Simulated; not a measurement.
A nudged elastic band was laid between two geometries of CH3AlF2 + H2 (9 atoms, charge 0, multiplicity 1).

All numbers below come from RHF/def2-SVP.

```
movable images  : 7
climbing image  : from the first iteration
spring          : 5.0 eV/Å²
optimiser       : lbfgs
start path      : through a guess of the saddle point
force threshold : 0.05 eV/Å
iteration limit : 60
end points      : relaxed
```

Initial state:

```xyz
9
Properties=species:S:1:pos:R:3
Al 0.015 -0.021 0.404
C 0.035 0.393 2.297
H -0.893 0.089 2.787
H 0.870 -0.094 2.807
H 0.146 1.470 2.455
F 1.405 -0.250 -0.453
F -1.374 0.020 -0.487
H -0.674 -2.325 0.428
H 0.042 -2.426 0.618
```

Final state:

```xyz
9
Properties=species:S:1:pos:R:3
Al -0.279 -0.554 -0.497
C 0.139 -0.223 2.587
H -0.817 0.133 2.197
H 0.287 0.213 3.574
H 0.964 0.098 1.947
F 1.103 0.292 -0.781
F -1.674 0.311 -0.403
H -0.282 -2.104 -0.442
H 0.129 -1.309 2.673
```

Task: Which bonds break or form, and what moves?

Result: Bonds broken: Al1–C2, H8–H9. Bonds formed: Al1–H8, C2–H9. CH3AlF2 + H2 becomes AlF2H + CH4.

Task: Give the energies along the band, and the barrier.

Result: The run ended unconverged. The highest image is number 5 of 0 to 8, 190.3 kJ/mol above the first end and 234.8 kJ/mol above the last; the last end lies 44.5 kJ/mol below the first. The band didn't meet its force threshold, so its energies are provisional: the largest band force was still 0.09 eV/Å, and over the last iterations the top stayed at 1.97 eV. The orbitals stay closed-shell, which can raise the energy where a bond breaks towards radicals; this wasn't checked here.

```tsv
image	path coordinate (Å)	energy (kJ/mol)	Al1–C2 (Å)	H8–H9 (Å)	Al1–H8 (Å)
0	0.00	0.0	1.94	0.75	2.40
1	0.43	1.5	1.94	0.75	2.33
2	0.87	6.4	1.94	0.75	2.31
3	1.30	25.7	1.94	0.75	2.15
4	1.74	92.8	1.97	0.79	1.93
5	2.18	190.3	2.10	1.06	1.73
6	3.16	-24.2	2.71	2.04	1.55
7	4.14	-41.4	2.99	2.57	1.55
8	5.12	-44.5	3.13	3.24	1.55
```

The band took 60 iterations and roughly 10 core-minutes.

Run time: 9.9 min on 1 thread of Intel(R) Xeon(R) Platinum 8488C (Sapphire Rapids), with other jobs on the host, peak memory 0.16 GiB.
